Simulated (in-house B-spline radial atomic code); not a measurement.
Ionisation energies along the 20-electron series, configuration [Ar] 3d2, as differences of self-consistent energies. NIST's values go from ground level to ground level; the uncertainty of those that are theory runs from under 0.1 % in few-electron ions to several per cent in heavy many-electron ones. Computed with a B-spline radial code for spherical atoms: non-relativistic Hartree-Fock, average of the configuration, point nuclei.

For ions that NIST doesn't list, the configuration is carried over from the isoelectronic series.

This level leaves out relativity, spin-orbit splitting included, which matters for heavy ions.

| ion | configuration after | ionisation energy (eV) | IE/(q+1)² (eV) | -ε less Coulomb ΔSCF (eV) | tabulated value (eV) | computed minus tabulated (eV) |
| --- | --- | --- | --- | --- | --- | --- |
| Cf78+ | [Ar] 3d1 | 10261.1 | 1.6442 | 1.9929 | 10550 | -289 |
| Es79+ | [Ar] 3d1 | ? | ? | ? | ? | ? |
| Fm80+ | [Ar] 3d1 | 10766.9 | 1.641 | 1.9949 | 11080 | -313 |
| Md81+ | [Ar] 3d1 | 11024.3 | 1.6395 | 1.9958 | 11350 | -326 |
| No82+ | [Ar] 3d1 | 11284.7 | 1.6381 | 1.9968 | 11630 | -345 |
| Lr83+ | [Ar] 3d1 | 11548.1 | 1.6366 | 1.9977 | 11910 | -362 |
| Rf84+ | [Ar] 3d1 | 11814.6 | 1.6352 | 1.9986 | 12200 | -385 |
| Db85+ | [Ar] 3d1 | 12084.1 | 1.6339 | 1.9995 | 12480 | -396 |
| Sg86+ | [Ar] 3d1 | 12356.6 | 1.6325 | 2.0003 | 12780 | -423 |
| Bh87+ | [Ar] 3d1 | 12632.1 | 1.6312 | 2.0012 | 13070 | -438 |
| Hs88+ | [Ar] 3d1 | ? | ? | ? | ? | ? |
| Mt89+ | [Ar] 3d1 | 13192.3 | 1.6287 | 2.0028 | 13700 | -508 |
| Ds90+ | [Ar] 3d1 | 13476.9 | 1.6275 | 2.0036 | 14000 | -523 |
| Rg91+ | [Ar] 3d1 | ? | ? | ? | - | - |
| Cn92+ | [Ar] 3d1 | 14055.2 | 1.6251 | 2.0052 | - | - |
| Fl94+ | [Ar] 3d1 | 14645.6 | 1.6228 | 2.0066 | - | - |
| Mc95+ | [Ar] 3d1 | 14945.3 | 1.6217 | 2.0074 | - | - |
| Lv96+ | [Ar] 3d1 | 15248.1 | 1.6206 | 2.0081 | - | - |
| Ts97+ | [Ar] 3d1 | 15553.9 | 1.6195 | 2.0088 | - | - |
| Og98+ | [Ar] 3d1 | 15862.7 | 1.6185 | 2.0094 | - | - |

Problem. Fill in the row of Es79+.

Solution. ionisation energy (eV): 10512.5; IE/(q+1)² (eV): 1.6426; -ε less Coulomb ΔSCF (eV): 1.9939; tabulated value (eV): 10810; computed minus tabulated (eV): -298.

Problem. Fill in the row of Hs88+.

Solution. ionisation energy (eV): 12910.7; IE/(q+1)² (eV): 1.6299; -ε less Coulomb ΔSCF (eV): 2.002; tabulated value (eV): 13400; computed minus tabulated (eV): -489.

Problem. Fill in the row of Rg91+.

Solution. ionisation energy (eV): 13764.6; IE/(q+1)² (eV): 1.6262; -ε less Coulomb ΔSCF (eV): 2.0044.

Cost: 40 timed runs behind this needed 0.03 to 0.06 s of wall time each (median 0.05 s), on one thread (processor not recorded).
